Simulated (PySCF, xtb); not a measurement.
C3H7BN2, SMILES NB1C=CCN1.

GFN2-xTB in xtb at its own geometry gives an orbital gap of 4.07 eV and a dipole moment of 1.51 D.

The structure is a stationary point at ωB97X-D3(BJ)/def2-SVP. The structure was generated by enumeration, and PubChem lists no compound with its InChIKey, so it may never have been made. One conformer was computed; it need not be the lowest.

Question: What does HF/def2-TZVP (PySCF) give? (The exact figures need the calculation; the answer reports its results.)

Answer: gap 12.88 eV (levels -9.48 and 3.40 eV), dipole 0.95 D.
